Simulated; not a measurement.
Gas-phase electronic energies from the program, PBE0-D4/def2-TZVP geometries. CCSD(T)/CBS adds triple-zeta CCSD(T) − MP2 to the extrapolated MP2 energy (def2 sets, frozen cores). This one scheme is used for every species. DFT in def2-TZVPP. B3LYP here is the variant with VWN-RPA as its local correlation; programs differ in this. One conformer a species, not always the lowest.

Reaction (ligand exchange at the Al–C bond): `C#CO[CH2][AlH][CH3]` + `CBN` → `CB[NH][AlH][CH3]` + `C#COC`

Problem. Is it downhill or uphill in electronic energy at CCSD(T)/CBS, and by how much? (Estimate.)

Solution. The calculation gave: Downhill: ΔE = -65.3 kJ/mol.

Problem. What do these levels give: PBE-D4, r2SCAN-D4, B3LYP-D4, ωB97M-V, r2SCAN, MP2/def2-TZVPP, CCSD(T)/def2-TZVPP, HF/def2-QZVPP, MP2/def2-QZVPP, SCS-MP2/def2-QZVPP, MP2/CBS(def2), CCSD/CBS(def2)? (Estimate.)

Solution. Computed: PBE-D4 -50.0, r2SCAN-D4 -54.6, B3LYP-D4 -70.1, ωB97M-V -59.9, r2SCAN -55.3, MP2/def2-TZVPP -67.4, CCSD(T)/def2-TZVPP -65.7, HF/def2-QZVPP -94.8, MP2/def2-QZVPP -67.3, SCS-MP2/def2-QZVPP -72.5, MP2/CBS(def2) -67.0, CCSD/CBS(def2) -71.5 kJ/mol.

Largest T1 diagnostic among the species: 0.013.

In def2-TZVPP, CCSD(T) changes the Hartree–Fock value by +28.6 kJ/mol (the triples alone add +6.3 kJ/mol) and MP2 changes it by +26.9 kJ/mol. From PBE to PBE0 (25 % exact exchange), in def2-TZVPP and without D4, ΔE moves by −4.4 kJ/mol.

Wall-clock times of runs on species here (8 to 14 atoms): PBE-D4/def2-TZVPP single point (4 runs), 1.9 to 5.5 s each; r2SCAN-D4/def2-TZVPP single point (4 runs), 3.5 to 8 s each; PBE0-D4/def2-TZVP relaxation (4 runs), 11 to 60 s each; CCSD(T)/def2-TZVPP single point (4 runs), 25 s to 17 min each. They ran on 2 to 4 threads of Arm Neoverse V1 or Arm Neoverse V2 (where recorded). Some hosts were shared, and the program was a development build.
